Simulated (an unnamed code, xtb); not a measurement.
One start, two levels: S4Si2, start arrangement: linear chain, atoms in the order S-Si-S-S-Si-S.

```xyz
6

S     -1.6723    -3.5448    -3.7312
Si    -1.0033    -2.1268    -2.2387
S     -0.3345    -0.7090    -0.7462
S      0.3345     0.7090     0.7462
Si     1.0033     2.1268     2.2387
S      1.6723     3.5448     3.7312
```
Charge 0, spin multiplicity 1.

With GFN2-xTB in xtb the first stationary point (not proven a minimum (small imaginary modes left: 13i, 13i cm⁻¹)) lies 241.2 kJ/mol below the start; it ends as separated S2Si + S2Si (closest contact S3···S4 4.1 Å); point group D∞h.

What does PBE0-D3(BJ)/def2-TZVP, restricted as run in the unnamed code give from the same start?

The same connectivity: the first stationary point (not proven a minimum (small imaginary modes left: 12i, 12i cm⁻¹)) lies 335.1 kJ/mol below the start; it ends as a complex of S2Si + S2Si (closest contact S3···S4 3.7 Å); point group D∞h.
Distances (Å): S1–Si2 1.918, Si2–S3 1.918, S4–Si5 1.918, Si5–S6 1.918; angles (°): S1–Si2–S3 180.0, S4–Si5–S6 180.0; closest contact between the pieces: S3···S4 3.72. The multiplicity was held at 1; other spin states were not compared, and one may lie lower. Distances between the pieces and their soft modes are only loosely converged.
PBE0-D3(BJ): Another start of this set ends 119.2 kJ/mol lower at this level (S=[Si]1S[Si]2=[S][S]12; C1). Bonds are judged by distance (1.2 times the sum of covalent radii, 1.32 for bridging hydrogen, 1.5 where pieces are held stiffly; atoms across a flat four-ring of two O, N, S or halogen bridges, and doubly bridged s-block atoms, are not joined).
